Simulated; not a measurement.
Isolated molecules relaxed with PBE0-D4/def2-TZVP; ΔE leaves out vibrations. CCSD(T)/CBS adds triple-zeta CCSD(T) − MP2 to the extrapolated MP2 energy (def2 sets, frozen cores). DFT in def2-TZVPP. B3LYP here is the variant with VWN-RPA as its local correlation; programs differ in this. One conformer a species, not always the lowest.

`N[Si]1([AlH2])CO1` + `N=C(O)Cl` → `N=[C](O)[AlH2]` + `N[Si]1(Cl)CO1`  (formal exchange of groups at the Al–Si bond)

```json
{"level": "PBE-D4", "ΔE (eV)": "-1.27"}
{"level": "PBE", "ΔE (eV)": "-1.26"}
{"level": "r2SCAN", "ΔE (eV)": "-1.45"}
{"level": "B3LYP", "ΔE (eV)": "-1.49"}
{"level": "MP2/def2-TZVPP", "ΔE (eV)": "-1.62"}
{"level": "MP2/def2-QZVPP", "ΔE (eV)": "-1.66"}
{"level": "HF/CBS(def2)", "ΔE (eV)": "-1.72"}
{"level": "MP2/CBS(def2)", "ΔE (eV)": "-1.67"}
```

What does CCSD(T)/CBS give? (Best estimate.)

The program gave: -1.59 eV. The listed levels differ from it by 0.32, 0.33, 0.14, 0.10, -0.03, -0.07, -0.13, -0.08 eV.

Largest T1 diagnostic among the species: 0.015.

From PBE to PBE0 (25 % exact exchange), in def2-TZVPP and without D4, ΔE moves by −0.11 eV. In def2-TZVPP, CCSD(T) changes the Hartree–Fock value by +0.16 eV (the triples alone add +0.03 eV) and MP2 changes it by +0.08 eV.

CCSD(T)/CBS has its own doubt, a few kJ/mol and more with outer-core shells, so smaller differences from it don't rank the levels.

Wall-clock times of runs on species here (6 to 11 atoms): PBE-D4/def2-TZVPP single point (4 runs), 1.8 to 2.9 s each on 2 to 4 threads; PBE0-D4/def2-TZVP vibrational analysis (2 runs), 58 to 99 s each on 2 threads. They ran on Arm Neoverse V1 or Arm Neoverse V2. The hosts were shared, and the program was a development build.
